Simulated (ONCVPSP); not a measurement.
**PBE ONCV dataset for Te (Z = 52), fully relativistic all-electron reference.**

The input file (ONCVPSP 4.0.1):

```
# ATOM AND REFERENCE CONFIGURATION
# atsym  z   nc   nv     iexc    psfile
  Te 52.00    6    5        4      upf
#
#   n    l    f
    1    0    2.00
    2    0    2.00
    2    1    6.00
    3    0    2.00
    3    1    6.00
    3    2   10.00
    4    0    2.00
    4    1    6.00
    4    2   10.00
    5    0    2.00
    5    1    4.00
#
# PSEUDOPOTENTIAL AND OPTIMIZATION
# lmax
    3
#
#   l,   rc,      ep,       ncon, nbas, qcut
    0    1.40    0.00    5    9   10.80
    1    1.30    0.00    5    9    8.80
    2    1.00    0.00    4    7   10.00
    3    1.45    0.08    4    8    8.60
#
# LOCAL POTENTIAL
# lloc, lpopt,  rc(5),   dvloc0
    2    5    1.00    0.00
#
# VANDERBILT-KLEINMAN-BYLANDER PROJECTORs
# l, nproj, debl
    0    2    2.80
    1    2    1.40
    2    0    3.00
    3    3    1.40
#
# MODEL CORE CHARGE
# icmod, fcfact, rcfact
    3    5.25    1.50
#
# LOG DERIVATIVE ANALYSIS
# epsh1, epsh2, depsh
   -8.00    5.00    0.04
#
# OUTPUT GRID
# rlmax, drl
    6.00    0.01
#
# TEST CONFIGURATIONS
# ncnf
    4
# nvcnf
#   n    l    f
    5
    4    0    2.00
    4    1    6.00
    4    2   10.00
    5    0    2.00
    5    1    3.00
#
    5
    4    0    2.00
    4    1    6.00
    4    2   10.00
    5    0    2.00
    5    1    2.00
#
    5
    4    0    2.00
    4    1    6.00
    4    2   10.00
    5    0    2.00
    5    1    1.00
#
    5
    4    0    2.00
    4    1    5.00
    4    2   10.00
    5    0    2.00
    5    1    4.00
#
```

Command:

```bash
oncvpspr.x < Te.dat > Te.out
```

The program printed (shortened: citation, most of the input echo, consistency checks and plot data are left out):

```
ONCVPSP  (Optimized Norm-Conservinng Vanderbilt PSeudopotential)
relativistic version 4.0.1

#   n    l    f        energy (Ha)
    1    0    2.00    -1.1615307D+03
    2    0    2.00    -1.7806127D+02
    2    1    6.00    -1.5673603D+02    -1.6682336D+02
    3    0    2.00    -3.5436063D+01
    3    1    6.00    -2.8936953D+01    -3.0817039D+01
    3    2   10.00    -2.0399599D+01    -2.0792710D+01
    4    0    2.00    -6.0354589D+00
    4    1    6.00    -4.0915562D+00    -4.4484053D+00
    4    2   10.00    -1.5074105D+00    -1.5613101D+00
    5    0    2.00    -5.5462653D-01
    5    1    4.00    -2.0975014D-01    -2.3886573D-01

Reference configufation results
  iterations    25
  all-electron total energy (Ha)   -6.79680308D+03

Begin loop to  construct optimized pseudo wave functions
and semi-local pseudopoentials for all angular momenta

Calculating optimized projector #   1

 for l=   0

    Fraction of norm inside rc  0.982061
    Optimizing pswf for qcut=  10.79 a_B^-1,  ecut=  58.22 Ha
    Residual kinetic energy error=  1.07D-06 Ha

    Energy error per electron        Cutoff
         Ha          eV             Ha
         0.01000     0.27211       33.25
         0.00100     0.02721       41.63
         0.00010     0.00272       47.95
         0.00001     0.00027       53.09

Calculating optimized projector #   2

 for l=   0

    Fraction of norm inside rc  0.145856
    Optimizing pswf for qcut=  10.79 a_B^-1,  ecut=  58.22 Ha
    Residual kinetic energy error=  1.24D-06 Ha

    Energy error per electron        Cutoff
         Ha          eV             Ha
         0.01000     0.27211       29.50
         0.00100     0.02721       39.79
         0.00010     0.00272       47.23
         0.00001     0.00027       53.21

Calculating optimized projector #   1

 for l=   1

    Fraction of norm inside rc  0.932202
    Optimizing pswf for qcut=   8.80 a_B^-1,  ecut=  38.68 Ha
    Residual kinetic energy error=  1.81D-04 Ha

    Energy error per electron        Cutoff
         Ha          eV             Ha
         0.01000     0.27211       20.37
         0.00100     0.02721       25.00
         0.00010     0.00272       74.03
         0.00001     0.00027      153.89

Calculating optimized projector #   2

 for l=   1

    Fraction of norm inside rc  0.046100
    Optimizing pswf for qcut=   8.80 a_B^-1,  ecut=  38.68 Ha
    Residual kinetic energy error=  7.82D-05 Ha

    Energy error per electron        Cutoff
         Ha          eV             Ha
         0.01000     0.27211       16.60
         0.00100     0.02721       21.73
         0.00010     0.00272       36.57
         0.00001     0.00027      104.90

Calculating optimized projector #   1

 for l=   1

    Fraction of norm inside rc  0.945866
    Optimizing pswf for qcut=   8.80 a_B^-1,  ecut=  38.68 Ha
    Residual kinetic energy error=  9.20D-05 Ha

    Energy error per electron        Cutoff
         Ha          eV             Ha
         0.01000     0.27211       22.30
         0.00100     0.02721       27.19
         0.00010     0.00272       35.29
         0.00001     0.00027      148.58

Calculating optimized projector #   2

 for l=   1

    Fraction of norm inside rc  0.053811
    Optimizing pswf for qcut=   8.80 a_B^-1,  ecut=  38.68 Ha
    Residual kinetic energy error=  6.19D-05 Ha

    Energy error per electron        Cutoff
         Ha          eV             Ha
         0.01000     0.27211       18.41
         0.00100     0.02721       23.72
         0.00010     0.00272       30.10
         0.00001     0.00027      107.77

Calculating optimized projector #   1

 for l=   2

    Fraction of norm inside rc  0.585798
    Optimizing pswf for qcut=  10.00 a_B^-1,  ecut=  50.01 Ha
    Residual kinetic energy error=  1.09D-03 Ha

    Energy error per electron        Cutoff
         Ha          eV             Ha
         0.01000     0.27211       40.40
         0.00100     0.02721       50.53
         0.00010     0.00272      133.68
         0.00001     0.00027      170.80

Calculating optimized projector #   1

 for l=   2

    Fraction of norm inside rc  0.598320
    Optimizing pswf for qcut=  10.00 a_B^-1,  ecut=  50.01 Ha
    Residual kinetic energy error=  1.33D-03 Ha

    Energy error per electron        Cutoff
         Ha          eV             Ha
         0.01000     0.27211       41.09
         0.00100     0.02721       51.82
         0.00010     0.00272      139.79
         0.00001     0.00027      173.11

   Wellstate for l =  3  n =  4 kap= -4
     eigenvalue =   0.0800
     asymptotic potential =   0.5800
     half-point radius = 33.1875

   Wellstate for l =  3  n =  5 kap= -4
     eigenvalue =   1.4800
     asymptotic potential =   1.9800
     half-point radius =  3.7295

   Wellstate for l =  3  n =  6 kap= -4
     eigenvalue =   2.8800
     asymptotic potential =   3.3800
     half-point radius =  3.5596

Calculating optimized projector #   1

 for l=   3

    Fraction of norm inside rc  0.000017
    Optimizing pswf for qcut=   8.60 a_B^-1,  ecut=  36.97 Ha
    Residual kinetic energy error=  4.97D-08 Ha

    Energy error per electron        Cutoff
         Ha          eV             Ha
         0.01000     0.27211        0.11
         0.00100     0.02721        0.35
         0.00010     0.00272        1.99
         0.00001     0.00027       16.33

Calculating optimized projector #   2

 for l=   3

    Fraction of norm inside rc  0.300009
    Optimizing pswf for qcut=   8.60 a_B^-1,  ecut=  36.97 Ha
    Residual kinetic energy error=  6.36D-03 Ha

    Energy error per electron        Cutoff
         Ha          eV             Ha
         0.01000     0.27211       35.48
         0.00100     0.02721       56.31
         0.00010     0.00272      120.92
         0.00001     0.00027      147.62

Calculating optimized projector #   3

 for l=   3

    Fraction of norm inside rc  0.131478
    Optimizing pswf for qcut=   8.60 a_B^-1,  ecut=  36.97 Ha
    Residual kinetic energy error=  1.51D-02 Ha

    Energy error per electron        Cutoff
         Ha          eV             Ha
         0.01000     0.27211       38.29
         0.00100     0.02721       61.34
         0.00010     0.00272      181.13
         0.00001     0.00027      206.37

   Wellstate for l =  3  n =  4 kap=  3
     eigenvalue =   0.0800

   Wellstate for l =  3  n =  5 kap=  3
     eigenvalue =   1.4800

   Wellstate for l =  3  n =  6 kap=  3
     eigenvalue =   2.8778

Calculating optimized projector #   1

 for l=   3

    Fraction of norm inside rc  0.000017
    Optimizing pswf for qcut=   8.60 a_B^-1,  ecut=  36.97 Ha
    Residual kinetic energy error=  5.07D-08 Ha

    Energy error per electron        Cutoff
         Ha          eV             Ha
         0.01000     0.27211        0.11
         0.00100     0.02721        0.35
         0.00010     0.00272        2.01
         0.00001     0.00027       16.42

Calculating optimized projector #   2

 for l=   3

    Fraction of norm inside rc  0.300822
    Optimizing pswf for qcut=   8.60 a_B^-1,  ecut=  36.97 Ha
    Residual kinetic energy error=  6.48D-03 Ha

    Energy error per electron        Cutoff
         Ha          eV             Ha
         0.01000     0.27211       35.54
         0.00100     0.02721       56.51
         0.00010     0.00272      121.41
         0.00001     0.00027      147.81

Calculating optimized projector #   3

 for l=   3

    Fraction of norm inside rc  0.131266
    Optimizing pswf for qcut=   8.60 a_B^-1,  ecut=  36.97 Ha
    Residual kinetic energy error=  1.53D-02 Ha

    Energy error per electron        Cutoff
         Ha          eV             Ha
         0.01000     0.27211       38.35
         0.00100     0.02721       61.59
         0.00010     0.00272      181.45
         0.00001     0.00027      206.54

Construct Vanderbilt / Kleinmman-Bylander projectors

B matrix Hermiticity error, ll=  0  kap= -1
   1   2    1.2602D-03

  Orthonormal projector coefficients  1.7612E+01  2.7004E+00

B matrix Hermiticity error, ll=  1  kap= -2
   1   2    6.1586D-04

  Orthonormal projector coefficients  8.8764E+00  2.1261E+00

B matrix Hermiticity error, ll=  1  kap=  1
   1   2    7.1718D-04

  Orthonormal projector coefficients  8.1191E+00  1.9449E+00

B matrix Hermiticity error, ll=  3  kap= -4
   1   2    9.2907D-07
   1   3   -1.3689D-06
   2   3    1.3550D-04

  Orthonormal projector coefficients -1.0621E+02 -7.3576E+00 -3.3190E+00

B matrix Hermiticity error, ll=  3  kap=  3
   1   2    9.3481D-07
   1   3   -1.3743D-06
   2   3    1.3604D-04

  Orthonormal projector coefficients -1.0543E+02 -7.3842E+00 -3.3295E+00

 Orthonormal scalar projector coefficients, l =  1
  8.6146E+00  2.0707E+00  4.0223E-03  2.7582E-04

 Orthonormal spin-orbit projector coefficients, l =  1
  7.0187E-01 -2.0135E-01  1.2949E-01 -4.3260E-03

 Orthonormal scalar projector coefficients, l =  2

 Orthonormal spin-orbit projector coefficients, l =  2

 Orthonormal scalar projector coefficients, l =  3
 -1.0587E+02 -7.3691E+00 -3.3235E+00 -1.0773E-05 -3.3878E-06 -1.2126E-06

 Orthonormal spin-orbit projector coefficients, l =  3
 -2.2854E-01  1.0845E-02  5.0383E-03  9.7124E-04 -8.3844E-04 -4.1798E-04

Model core correction analysis
  based on d2Exc/dn_idn_j

d2excae - all-electron derivatives

   -2.764064D-02   -2.526984D-02   -1.984161D-02   -2.390791D-03
   -1.344157D-03
   -2.526988D-02   -2.389978D-02   -1.972728D-02   -2.726866D-03
   -1.411143D-03
   -1.984168D-02   -1.972732D-02   -1.858316D-02   -4.973547D-03
   -2.453458D-03
   -2.390785D-03   -2.726836D-03   -4.973450D-03   -1.884949D-02
   -1.508400D-02
   -1.344164D-03   -1.411141D-03   -2.453432D-03   -1.508399D-02
   -1.570786D-02

d2excps - pseudofunction derivatives with no core correction

   -4.229135D-02   -3.743895D-02   -2.834922D-02   -3.921840D-03
   -2.124427D-03
   -3.743936D-02   -3.487620D-02   -2.843115D-02   -4.055535D-03
   -2.081386D-03
   -2.834950D-02   -2.843124D-02   -2.668117D-02   -6.567894D-03
   -3.217355D-03
   -3.921693D-03   -4.055450D-03   -6.567635D-03   -2.469675D-02
   -1.981372D-02
   -2.124486D-03   -2.081382D-03   -3.217267D-03   -1.981345D-02
   -2.088727D-02

rms 2nd derivative error    6.679831E-03

rmatch, rhocmatch    0.5022   56.7477

Teter function model core charge with specified parameters

d2excps - pseudofunction derivatives with core correction

   -3.029508D-02   -2.883162D-02   -2.409141D-02   -2.469230D-03
   -1.388187D-03
   -2.883162D-02   -2.825604D-02   -2.492683D-02   -3.038228D-03
   -1.524630D-03
   -2.409142D-02   -2.492684D-02   -2.462141D-02   -6.087285D-03
   -2.930176D-03
   -2.469155D-03   -3.038103D-03   -6.087022D-03   -2.451552D-02
   -1.972522D-02
   -1.388178D-03   -1.524602D-03   -2.930084D-03   -1.972494D-02
   -2.084027D-02

rms 2nd derivative error    3.362990E-03

Pseudoatom total energy -269.175985

Diagnostic tests using Vanderbilt-Kleinman-Bylander pseudopotentials
  relativistic with J = L +/- 1/2 projectors

   l  kap   rcore       rmatch      e in        delta e    norm test   slope test

   0  -1   1.4052459   1.4479122  -6.0354589   0.0000147   1.0003183   1.0002808
   0  -1   1.4052459   1.4479122  -0.5546265   0.0000085   1.0000597   1.0000401

   1  -2   1.3001055   1.3395795  -4.0915562   0.0000028   1.0002555   1.0002656
   1   1   1.3001055   1.3395795  -4.4484053   0.0000135   1.0002740   1.0002641
   1  -2   1.3001055   1.3395795  -0.2097501   0.0000110   1.0000804   1.0000610
   1   1   1.3001055   1.3395795  -0.2388657   0.0000315   1.0001164   1.0000971

   2  -3   1.0052299   1.0357509  -1.5074105  -0.0213353   1.0015539   0.9830994
   2   2   1.0052299   1.0357509  -1.5613101   0.0325644   0.9975299   1.0253785

   3  -4   1.4565997   1.5008252   0.0800000   0.0000792   1.0001633   1.0001633
   3   3   1.4565997   1.5008252   0.0799998   0.0001165   1.0001947   1.0001947
   3  -4   1.4565997   1.5008252   1.4800000   0.0000471   1.0001954   1.0001954
   3   3   1.4565997   1.5008252   1.4778255   0.0000567   1.0001995   1.0001995
   3  -4   1.4565997   1.5008252   2.8800000   0.0000101   1.0003357   1.0003357
   3   3   1.4565997   1.5008252   2.8780966   0.0000115   1.0003373   1.0003373

Diagnostic tests using Vanderbilt-Kleinman-Bylander pseudopotentials
  relativistic with scalar and spin-orbit non-local projectors

   l  kap   rcore       rmatch      e in        delta e    norm test   slope test

   0  -1   1.4052459   1.4479122  -6.0354589   0.0000147   1.0003183   1.0002808
   0  -1   1.4052459   1.4479122  -0.5546265   0.0000085   1.0000597   1.0000401

   1  -2   1.3001055   1.3395795  -4.0915562  -0.0005467   1.0002888   1.0001965
   1   1   1.3001055   1.3395795  -4.4484053  -0.0005249   1.0002972   1.0001980
   1  -2   1.3001055   1.3395795  -0.2097501   0.0000060   1.0000487   1.0000599
   1   1   1.3001055   1.3395795  -0.2388657   0.0000289   1.0001028   1.0000973

   2  -3   1.0052299   1.0357509  -1.5074105  -0.0213353   1.0015539   0.9830994
   2   2   1.0052299   1.0357509  -1.5613101   0.0325644   0.9975299   1.0253785

   3  -4   1.4565997   1.5008252   0.0800000   0.0000805   1.0001632   1.0001632
   3   3   1.4565997   1.5008252   0.0799998   0.0001177   1.0001946   1.0001946
   3  -4   1.4565997   1.5008252   1.4800000   0.0000484   1.0001954   1.0001954
   3   3   1.4565997   1.5008252   1.4778255   0.0000581   1.0001995   1.0001995
   3  -4   1.4565997   1.5008252   2.8800000   0.0000112   1.0003358   1.0003358
   3   3   1.4565997   1.5008252   2.8780966   0.0000126   1.0003375   1.0003375

Ghost test for J = L + 1/2

 Testing for bound ghosts
   n   l    E NL Schr. Eq   E Basis Diag.   E Cutoff

   1   0       -6.035444       -6.035442    178.23
   2   0       -0.554618       -0.531392    178.23

   2   1       -4.091553       -4.091552    235.06
   3   1       -0.209739       -0.086875    235.06

       3                       -1.653276    231.08  WARNING - GHOST(-)

 Testing for highly-localized positive-energy ghosts
       l    <radius>/rc     E Basis Diag.   E Cutoff

       0        0.891110       15.261208    178.23  WARNING - GHOST(+)

       3        0.612267       61.685505    231.08  WARNING - GHOST(+)

       3        0.378413      122.450963    231.08  WARNING - GHOST(+)

Ghost test for J = L - 1/2

 Testing for bound ghosts
   n   l    E NL Schr. Eq   E Basis Diag.   E Cutoff

   1   0       -6.035444       -6.035442    178.23
   2   0       -0.554618       -0.531392    178.23

   2   1       -4.448392       -4.448390    235.06
   3   1       -0.238834       -0.134042    235.06

       3                       -1.089578    231.08  WARNING - GHOST(-)

 Testing for highly-localized positive-energy ghosts
       l    <radius>/rc     E Basis Diag.   E Cutoff

       0        0.891110       15.261208    178.23  WARNING - GHOST(+)

       3        0.604794       61.744748    231.08  WARNING - GHOST(+)

       3        0.379865      122.468263    231.08  WARNING - GHOST(+)

Test configuration 0

   n   l kap    f        eae           eps        diff
   1   0  -1  2.0000-1161.53073724
   2   0  -1  2.0000 -178.06126709
   2   1  -2  4.0000 -156.73602537
   2   1   1  2.0000 -166.82336412
   3   0  -1  2.0000  -35.43606252
   3   1  -2  4.0000  -28.93695335
   3   1   1  2.0000  -30.81703937
   3   2  -3  6.0000  -20.39959885
   3   2   2  4.0000  -20.79271003
   4   0  -1  2.0000   -6.03545891   -6.03544422    1.47E-05
   4   1  -2  4.0000   -4.09155616   -4.09155336    2.80E-06
   4   1   1  2.0000   -4.44840531   -4.44839181    1.35E-05
   4   2  -3  6.0000   -1.50741046   -1.52874577   -2.13E-02
   4   2   2  4.0000   -1.56131015   -1.52874578    3.26E-02
   5   0  -1  2.0000   -0.55462653   -0.55461801    8.52E-06
   5   1  -2  2.6667   -0.20975014   -0.20973910    1.10E-05
   5   1   1  1.3333   -0.23886573   -0.23883424    3.15E-05

    Total energies and differences
      AE_ref= -6.79680308E+03  AE_tst= -6.79680308E+03  dif=  0.00E+00
      PS_ref= -2.69175985E+02  PS_tst= -2.69175985E+02  dif= -2.84E-13
      PSP excitation error=  2.84E-13

Test configuration 1

   n   l kap    f        eae           eps        diff
   1   0  -1  2.0000-1161.86736036
   2   0  -1  2.0000 -178.39627040
   2   1  -2  4.0000 -157.07119943
   2   1   1  2.0000 -167.15861152
   3   0  -1  2.0000  -35.77031387
   3   1  -2  4.0000  -29.27120816
   3   1   1  2.0000  -31.15133195
   3   2  -3  6.0000  -20.73385833
   3   2   2  4.0000  -21.12698073
   4   0  -1  2.0000   -6.36828002   -6.36838855   -1.09E-04
   4   1  -2  4.0000   -4.42419586   -4.42424977   -5.39E-05
   4   1   1  2.0000   -4.78112860   -4.78118733   -5.87E-05
   4   2  -3  6.0000   -1.83907300   -1.86042160   -2.13E-02
   4   2   2  4.0000   -1.89306572   -1.86042161    3.26E-02
   5   0  -1  2.0000   -0.86088139   -0.86087208    9.31E-06
   5   1  -2  2.0000   -0.49215496   -0.49213768    1.73E-05
   5   1   1  1.0000   -0.52624202   -0.52620168    4.03E-05

    Total energies and differences
      AE_ref= -6.79680308E+03  AE_tst= -6.79644479E+03  dif=  3.58E-01
      PS_ref= -2.69175985E+02  PS_tst= -2.68817716E+02  dif=  3.58E-01
      PSP excitation error=  2.15E-05

Test configuration 2

   n   l kap    f        eae           eps        diff
   1   0  -1  2.0000-1162.25634541
   2   0  -1  2.0000 -178.78211879
   2   1  -2  4.0000 -157.45736217
   2   1   1  2.0000 -167.54491329
   3   0  -1  2.0000  -36.15468374
   3   1  -2  4.0000  -29.65558091
   3   1   1  2.0000  -31.53578216
   3   2  -3  6.0000  -21.11825198
   3   2   2  4.0000  -21.51139716
   4   0  -1  2.0000   -6.74968876   -6.75007255   -3.84E-04
   4   1  -2  4.0000   -4.80516934   -4.80535470   -1.85E-04
   4   1   1  2.0000   -5.16229619   -5.16252132   -2.25E-04
   4   2  -3  6.0000   -2.21804655   -2.23943047   -2.14E-02
   4   2   2  4.0000   -2.27221959   -2.23943048    3.28E-02
   5   0  -1  2.0000   -1.20162773   -1.20163551   -7.78E-06
   5   1  -2  1.3333   -0.80731694   -0.80730260    1.43E-05
   5   1   1  0.6667   -0.84667538   -0.84663632    3.91E-05

    Total energies and differences
      AE_ref= -6.79680308E+03  AE_tst= -6.79578517E+03  dif=  1.02E+00
      PS_ref= -2.69175985E+02  PS_tst= -2.68158117E+02  dif=  1.02E+00
      PSP excitation error=  4.69E-05

Test configuration 3

   n   l kap    f        eae           eps        diff
   1   0  -1  2.0000-1162.68939628
   2   0  -1  2.0000 -179.21031090
   2   1  -2  4.0000 -157.88602926
   2   1   1  2.0000 -167.97379362
   3   0  -1  2.0000  -36.58056004
   3   1  -2  4.0000  -30.08145875
   3   1   1  2.0000  -31.96178356
   3   2  -3  6.0000  -21.54417225
   3   2   2  4.0000  -21.93735359
   4   0  -1  2.0000   -7.17082083   -7.17166252   -8.42E-04
   4   1  -2  4.0000   -5.22554382   -5.22595353   -4.10E-04
   4   1   1  2.0000   -5.58300331   -5.58351051   -5.07E-04
   4   2  -3  6.0000   -2.63522704   -2.65667724   -2.15E-02
   4   2   2  4.0000   -2.68967834   -2.65667724    3.30E-02
   5   0  -1  2.0000   -1.56834830   -1.56840357   -5.53E-05
   5   1  -2  0.6667   -1.14746776   -1.14747547   -7.71E-06
   5   1   1  0.3333   -1.19238351   -1.19236640    1.71E-05

    Total energies and differences
      AE_ref= -6.79680308E+03  AE_tst= -6.79479559E+03  dif=  2.01E+00
      PS_ref= -2.69175985E+02  PS_tst= -2.67168550E+02  dif=  2.01E+00
      PSP excitation error=  6.03E-05

Test configuration 4

   n   l kap    f        eae           eps        diff
   1   0  -1  2.0000-1162.35231730
   2   0  -1  2.0000 -178.83217426
   2   1  -2  4.0000 -157.51148561
   2   1   1  2.0000 -167.60095590
   3   0  -1  2.0000  -36.18397292
   3   1  -2  4.0000  -29.68486056
   3   1   1  2.0000  -31.56626109
   3   2  -3  6.0000  -21.14800934
   3   2   2  4.0000  -21.54150132
   4   0  -1  2.0000   -6.69466597   -6.70089690   -6.23E-03
   4   1  -2  3.3333   -4.73203253   -4.73568395   -3.65E-03
   4   1   1  1.6667   -5.09704304   -5.10115613   -4.11E-03
   4   2  -3  6.0000   -2.10974036   -2.13200965   -2.23E-02
   4   2   2  4.0000   -2.16678138   -2.13200966    3.48E-02
   5   0  -1  2.0000   -0.94518343   -0.94543272   -2.49E-04
   5   1  -2  2.6667   -0.54573077   -0.54583150   -1.01E-04
   5   1   1  1.3333   -0.58524192   -0.58531271   -7.08E-05

    Total energies and differences
      AE_ref= -6.79680308E+03  AE_tst= -6.79227728E+03  dif=  4.53E+00
      PS_ref= -2.69175985E+02  PS_tst= -2.64648355E+02  dif=  4.53E+00
      PSP excitation error= -1.83E-03
```

Note: ghosts flagged at negative energy: f7/2 at -45.0 eV, f5/2 at -29.6 eV; GHOST(+) flagged for s at 415.3 eV. A true bound ghost makes a file unfit for plane-wave use. The potential misses its own reference levels by up to 0.9 eV.

The run took about 9.2 s on one core of a shared server CPU.
